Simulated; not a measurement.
## Worked example: the step energy

An elementary step of C₅H₁₁Al, singlet (C₃H₉Al ([CH3][Al]([CH3])[CH3]) + C₂H₂ (C#C) → C₅H₁₁Al ([CH3][CH][CH][Al]([CH3])[CH3]); Al–C broken or loosened, Al–C, C–C formed or tightened). “Start” and “end” are the PBE0-D4/def2-TZVP structures reached by relaxing down either side of its saddle point, with the molecules still in contact.

Computed with an electronic-structure code (basis: def2-TZVPP and def2-QZVPP); correlated methods freeze the cores.

Energies in eV:

| quantity | end | start |
| --- | --- | --- |
| Hartree–Fock, triple zeta (X = 3) | -11911.47568 | -11909.97926 |
| Hartree–Fock, quadruple zeta (X = 4) | -11911.91667 | -11910.42505 |
| MP2 correlation, X = 3 | -25.48688 | -25.66612 |
| MP2 correlation, X = 4 | -27.10351 | -27.29251 |
| CCSD(T) correlation, X = 3 | -28.35570 | -28.48168 |

Task: Work out the step energy at the basis limit: extrapolate Hartree–Fock as E(X) = E∞ + A exp(−7.88 √X) and the MP2 correlation as E(X) = E∞ + B X^−2.97 (the exponents that Neese and Valeev fitted for def2-TZVPP and QZVPP), then add CCSD(T) − MP2 in triple zeta.

Result: Each step is linear, so take the differences first (end − start): Hartree–Fock -1.49642 (X = 3) and -1.49162 (X = 4); MP2 correlation 0.17924 and 0.18900; CCSD(T) correlation 0.12598.
Two points give E∞ = E(4) + w [E(4) − E(3)], with w = 1/(exp(7.88 (2 − √3)) − 1) = 0.1377 for Hartree–Fock and w = 1/((4/3)^2.97 − 1) = 0.7407 for the correlation.
Hartree–Fock: -1.49162 + 0.1377 × 0.00480 = -1.4910 eV.
MP2 correlation: 0.18900 + 0.7407 × 0.00976 = 0.1962 eV.
CCSD(T) − MP2: 0.12598 − 0.17924 = -0.0533 eV.
Sum: -1.4910 + 0.1962 + (-0.0533) = -1.3481 eV, or -31.09 kcal/mol. Plain CCSD(T) in triple zeta gives -1.3704 eV, so the larger basis shifts the result by 0.0223 eV.

The T1 diagnostic stays at or below 0.016.

Labels in which every atom is bracketed show which atoms are joined, not bond orders.

For scale, one of the runs: CCSD(T)/def2-TZVPP, 351 basis functions, launched by `dft run in.yaml --threads 4 --pin off --events-out ev --progress --plain --max-ram 46080MiB --backend cuda --devices 0, --max-vram 37GiB`. The run took 6.5 s on 4 CPU threads of an AMD EPYC 7R13 and a share of one NVIDIA H100 (shared host), with 0.9 GiB of host memory at its peak.
